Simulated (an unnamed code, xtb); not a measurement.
One start relaxed at several levels (xtb for GFN2-xTB, else the unnamed code in def2-TZVP; the unnamed code runs restricted): H8O2Si3 (intended: SMILES O[SiH2][Si@H](O)[SiH3]), torsions set: O1-Si2-Si3-Si5 = 60 deg, H6-O1-Si2-Si3 = 0 deg, Si2-Si3-O4-H10 = 120 deg.

```xyz
13

O     -1.7487     0.1656    -1.9790
Si    -0.1242     0.6376    -1.6902
Si     0.2930     0.5675     0.5028
O      1.9163     1.0413     0.7971
Si    -0.0268    -1.5159     1.2400
H     -2.1165    -0.0283    -1.0801
H      0.0861     2.0072    -2.1825
H      0.7850    -0.2826    -2.3888
H     -0.6203     1.4812     1.2047
H      1.8443     1.8374     1.3818
H     -1.4171    -1.9157     0.9777
H      0.8872    -2.4243     0.5321
H      0.2414    -1.5709     2.6845
```
Charge 0, spin multiplicity 1.

Bonds are judged by distance (1.2 times the sum of covalent radii, 1.32 for bridging hydrogen, 1.5 where pieces are held stiffly; atoms across a flat four-ring of two O, N, S or halogen bridges, and doubly bridged s-block atoms, are not joined).

| level | first stationary point | lowering from it (kcal/mol) | final structure | point group | O–Si bonds (Å) | Si–Si bonds (Å) | O–H bonds (Å) | lowest mode (cm⁻¹) | rough cost (core-s, shared machine) |
|---|---|---|---|---|---|---|---|---|---|
| GFN2-xTB | minimum | 0.0 | same bonds | C1 | 1.632 to 1.641 | 2.311 to 2.316 | 0.951 to 0.952 | 27 | - |
| PBE | minimum | 0.0 | same bonds | C1 | 1.675 to 1.682 | 2.352 to 2.372 | 0.970 | 32 | 600 |
| B3LYP (VWN5) | minimum | 0.0 | same bonds | C1 | 1.663 to 1.669 | 2.362 to 2.364 | 0.961 | 34 | 1000 |

GFN2-xTB: Another start of this set ends 0.20 kcal/mol lower at this level (same bonds; that end against this one: another conformation or arrangement; C1).
PBE: Another start of this set ends 0.98 kcal/mol lower at this level (same bonds; that end against this one: sorted bond angles differing by up to 9°; O–Si–Si–O torsions 2° against 179°; C1).
B3LYP (VWN5): Another start of this set ends 0.77 kcal/mol lower at this level (same bonds; that end against this one: another conformation, O–Si–Si–O torsions 37° against 173°; C1).
